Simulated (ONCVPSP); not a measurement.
## Building the ONCV potential for dysprosium (PBEsol, scalar-relativistic).

The input file (ONCVPSP 4.0.1):

```
# ATOM AND REFERENCE CONFIGURATION
# atsym  z   nc   nv     iexc    psfile
  Dy 66.00    9    4  -116133      upf
#
#   n    l    f
    1    0    2.00
    2    0    2.00
    2    1    6.00
    3    0    2.00
    3    1    6.00
    3    2   10.00
    4    0    2.00
    4    1    6.00
    4    2   10.00
    4    3   10.00
    5    0    2.00
    5    1    6.00
    6    0    2.00
#
# PSEUDOPOTENTIAL AND OPTIMIZATION
# lmax
    3
#
#   l,   rc,      ep,       ncon, nbas, qcut
    0    2.35    0.00    4    9    5.50
    1    2.35    0.00    4    7    7.10
    2    2.00    0.24    4    7    5.00
    3    0.95    0.00    4    9   18.40
#
# LOCAL POTENTIAL
# lloc, lpopt,  rc(5),   dvloc0
    4    5    0.70    0.00
#
# VANDERBILT-KLEINMAN-BYLANDER PROJECTORs
# l, nproj, debl
    0    2    1.10
    1    2    1.30
    2    2    0.80
    3    2    3.90
#
# MODEL CORE CHARGE
# icmod, fcfact, rcfact
    3    5.50    1.15
#
# LOG DERIVATIVE ANALYSIS
# epsh1, epsh2, depsh
   -3.00    5.00    0.02
#
# OUTPUT GRID
# rlmax, drl
    6.00    0.01
#
# TEST CONFIGURATIONS
# ncnf
    4
# nvcnf
#   n    l    f
    4
    4    3   10.00
    5    0    2.00
    5    1    6.00
    6    0    1.00
#
    4
    4    3   10.00
    5    0    2.00
    5    1    6.00
    6    0    0.00
#
    4
    4    3    9.00
    5    0    2.00
    5    1    6.00
    6    0    0.00
#
    4
    4    3   10.00
    5    0    2.00
    5    1    6.00
    6    0    1.50
#
```

Command:

```bash
oncvpsp.x < Dy.dat > Dy.out
```

Resulting log (shortened: citation, most of the input echo, consistency checks and plot data are left out):

```
ONCVPSP  (Optimized Norm-Conservinng Vanderbilt PSeudopotential)
scalar-relativistic version 4.0.1

LXC   Exchange
LXC     Perdew, Burke & Ernzerhof SOL (GGA)
LXC   Correlation
LXC     Perdew, Burke & Ernzerhof SOL (GGA)

sratom123: lschfb convergence ERROR n,l,iter=   4   3   4
```

The run stopped because the all-electron bound-state solver failed for one shell.

The run took about 0.07 s on one core of a shared server CPU.
